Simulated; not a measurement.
# Ligand exchange: CH3Br + Sn(CH3)Br → C2H6 + SnBr2

Species: CH3Br `CBr`, singlet; Sn(CH3)Br, singlet; C2H6 (ethane) `CC`, singlet; SnBr2 (tin(ii) bromide) `[Br][Sn][Br]`, singlet. The partners trade Br for CH3: C–Br and Sn–CH3 bonds give way to C–CH3 and Sn–Br.

Shapes, held fixed at every level: PBE0-D4/def2-TZVP. Programs: an electronic-structure code. The zero-point and thermal change to 298 K, harmonic and unscaled (PBE0-D4/def2-TZVP), is +7.7 kJ/mol.

```json
{"level": "SPW92/def2-TZVPP", "kind": "LDA", "ΔH(298 K) (kJ/mol)": "-183.4", "less CCSD(T)/def2-TZVPP": "-14.6", "core time (sum over the molecules)": "8.9 s"}
{"level": "B3LYP-D4/def2-TZVPP", "kind": "global hybrid", "ΔH(298 K) (kJ/mol)": "-185.3", "less CCSD(T)/def2-TZVPP": "-16.5", "core time (sum over the molecules)": "22 s"}
{"level": "PBE0-D4/def2-TZVPP", "kind": "global hybrid", "ΔH(298 K) (kJ/mol)": "-183.3", "less CCSD(T)/def2-TZVPP": "-14.5", "core time (sum over the molecules)": "15 s"}
{"level": "r2SCAN0-D4/def2-TZVPP", "kind": "global hybrid", "ΔH(298 K) (kJ/mol)": "-186.0", "less CCSD(T)/def2-TZVPP": "-17.2", "core time (sum over the molecules)": "25 s"}
{"level": "wB97M-V/def2-TZVPP", "kind": "range-separated hybrid", "ΔH(298 K) (kJ/mol)": "-176.7", "less CCSD(T)/def2-TZVPP": "-7.9", "core time (sum over the molecules)": "61 s"}
{"level": "B2PLYP/def2-TZVPP", "kind": "double hybrid", "ΔH(298 K) (kJ/mol)": "-181.5", "less CCSD(T)/def2-TZVPP": "-12.7", "core time (sum over the molecules)": "27 s"}
{"level": "CCSD/def2-SVP", "kind": "coupled cluster or CI", "ΔH(298 K) (kJ/mol)": "-194.8", "less CCSD(T)/def2-TZVPP": "-26.0", "core time (sum over the molecules)": "–"}
{"level": "CCSD(T)/def2-TZVPP", "kind": "coupled cluster or CI", "ΔH(298 K) (kJ/mol)": "-168.8", "less CCSD(T)/def2-TZVPP": "0.0", "core time (sum over the molecules)": "1.7 min"}
```

The highest level, CCSD(T)/def2-TZVPP, gives ΔH(298 K) = -168.8 kJ/mol; the levels span -194.8 to -168.8. The column of differences is taken from that level and isn't an error. No measured value is set beside it here. For atoms past krypton def2 sets carry core potentials with scalar relativity. Relativity is left out for Br. Outer-core shells of Br, Sn are correlated in most correlated rows, in sets that cover them unevenly. CCSD(T)/def2-TZVPP lies outside the range of all other levels here, so it shouldn't be taken on trust. Core time is wall time times threads, on shared x86 and Arm servers, and rough.

Cost: 36 timed runs behind this (inputs of 3 to 8 atoms) took 0.35 to 57 s of wall time each (median 2.8 s), on 2 to 4 threads of Arm Neoverse V1 (where recorded). Among them: CCSD(T)/def2-SVP single point (4 runs), 0.5 to 2.9 s each; PBE0-D4/def2-TZVPP single point (4 runs), 0.65 to 1.8 s each; B3LYP-D4/def2-TZVPP single point (4 runs), 0.9 to 3.6 s each; wB97M-V/def2-TZVPP single point (4 runs), 3.8 to 7 s each; CCSD(T)/def2-TZVPP single point (4 runs), 6 to 25 s each; PBE0-D4/def2-TZVP vibrational analysis (4 runs), 14 to 57 s each. This isn't a like-for-like benchmark. Some hosts were shared, and the program was a development build.
